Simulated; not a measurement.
The numbers below are computed, except where a source is named.
Question: These are the eigenvalues of the occupied orbitals of an atom or ion with whole-number occupations (eV). Code: a radial shooting solver on a logarithmic mesh with Libxc functionals. Model: scalar-relativistic Kohn-Sham, LB94 model potential, spin-polarised, spherical densities, finite nucleus; Fermi nuclear charge, rms radius of each element as measured or else 0.836 A^(1/3) + 0.57 fm.

orbital  eigenvalue
1s        -122646.3
2s        -25691.49
2p        -21844.36
3s        -8818.258
3p        -7743.380
3d        -6854.479
4s        -4208.078
4p        -3810.666

Which element is it, and in what charge state? The configuration may be excited. Open shells, if any, are filled with parallel spins first.

Answer: Z = 93, neptunium, charge +57: Np57+ in [Kr]. The list shows which subshells hold electrons but not how many an open one holds; the 1s level, -4507.2 hartree, gives Z - s = 94.9 by -(Z - s)^2/2, which with screening and relativity narrows Z to a few neighbours, and the depths of the outer levels then fix element, charge and occupations together.

Timing: the run behind this took 0.36 s of wall time on one thread (processor not recorded).
